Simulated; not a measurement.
Results of a calculation; reference values are marked as such.
Np35+, configuration [Kr] 4d10 4f12. Level of theory: scalar-relativistic Kohn-Sham, LDA (Slater exchange, VWN5 correlation), spin-polarised, spherical densities, finite nucleus; open shells are filled with parallel spins first (spin-orbit coupling, left out, can overturn this in heavy ions); Fermi nuclear charge, rms radius 5.7436 fm (a radial shooting solver on a logarithmic mesh with Libxc functionals).

Normalised radial functions P(r) = r R(r), r in bohr:

r         4d down   4f up
0.001115   0.0001  0.0000
0.001598   0.0002  0.0000
0.002309   0.0006  0.0000
0.003309   0.0015  0.0000
0.004743   0.0038  0.0000
0.006853   0.0100  0.0001
0.009822   0.0251  0.0004
0.01408    0.0610  0.0015
0.02034    0.1440  0.0054
0.02916    0.3095  0.0182
0.04212    0.6030  0.0587
0.06038    0.9748  0.1673
0.08654    1.1923  0.4182
0.125      0.7868  0.8914
0.1792    -0.4290  1.4861
0.2569    -1.6969  1.8527
0.3712    -1.8171  1.5895
0.532     -0.9132  0.8468
0.7686    -0.1849  0.2202
1.102     -0.0117  0.0213

4d down: eigenvalue -1825.6 eV, 1 radial node at r = 0.161 bohr, <r> = 0.339 bohr, 90 % of the charge inside 0.498 bohr. 4f up: eigenvalue -1468.9 eV, 0 radial nodes, <r> = 0.324 bohr, 90 % of the charge inside 0.493 bohr.

The run behind this needed 0.21 s on one thread (processor not recorded).
